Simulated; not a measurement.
Computed with an electronic-structure code on PBE0-D4/def2-TZVP structures; ΔE is electronic, products minus reactants. CCSD(T)/CBS adds triple-zeta CCSD(T) − MP2 to the extrapolated MP2 energy (def2 sets, frozen cores). Scalar relativity is left out up to krypton. Each species was taken in one conformer, which may not be the lowest.

Consider the formal exchange of groups at a Zn–H bond: `C[S][ZnH]` + `C=C(O)C(=C)F` → `C[S][Zn][F]` + `C=CC(=C)O`.

`C[S][ZnH]`:

```xyz
7

C    -0.734   -0.312   -0.814
S     0.254   -1.195    0.441
Zn    1.289    0.427    1.444
H    -0.102    0.211   -1.530
H    -1.436    0.386   -0.360
H    -1.304   -1.071   -1.349
H     2.034    1.554    2.170
```

`C=C(O)C(=C)F`:

```xyz
11

C     1.185   -0.183    1.290
C     0.483    0.184    0.218
O     0.833    1.172   -0.640
C    -0.777   -0.452   -0.166
C    -1.527   -0.143   -1.212
F    -1.149   -1.434    0.666
H     2.116    0.308    1.549
H     0.834   -0.982    1.924
H     1.664    1.557   -0.346
H    -1.215    0.650   -1.874
H    -2.446   -0.678   -1.407
```

`C[S][Zn][F]`:

Cartesian coordinates in Å:
```
C -1.023 -0.057 -0.539
S 0.712 0.030 -1.098
Zn 1.784 0.099 0.754
F 2.678 0.156 2.257
H -1.310 0.825 0.030
H -1.625 -0.095 -1.446
H -1.216 -0.957 0.042
```

`C=CC(=C)O`:

Cartesian coordinates in Å:
```
C 1.217 -1.275 0.813
C 0.021 -0.794 0.488
C -0.195 0.430 -0.269
C -1.417 0.879 -0.575
O 0.952 1.058 -0.627
H 2.125 -0.763 0.522
H 1.314 -2.193 1.380
H -0.883 -1.315 0.786
H -2.292 0.329 -0.258
H -1.571 1.792 -1.139
H 0.730 1.853 -1.120
```

```
       species  CCSD(T)/CBS(def2) energy (Eh)
   `C[S][ZnH]`                    -2216.62619
`C=C(O)C(=C)F`                     -330.13464
 `C[S][Zn][F]`                    -2315.86770
   `C=CC(=C)O`                     -230.95210
```

Task: Work out ΔE.

Result: ΔE = (-2315.86770) + (-230.95210) − (-2216.62619) − (-330.13464) = -0.05897 Eh = -154.8 kJ/mol.

Largest T1 diagnostic among the species: 0.015.

Wall times of runs on species here (7 to 11 atoms): PBE0-D4/def2-TZVP relaxation (4 runs), 11 to 31 s each on 2 to 4 threads, plus one NVIDIA H100 GPU for one of the runs; PBE0-D4/def2-TZVP vibrational analysis (2 runs), 43 to 71 s each on 4 threads. They ran on AMD EPYC 7R13 or Arm Neoverse V2. The hosts and some GPUs were shared with other jobs. The program was a development build.
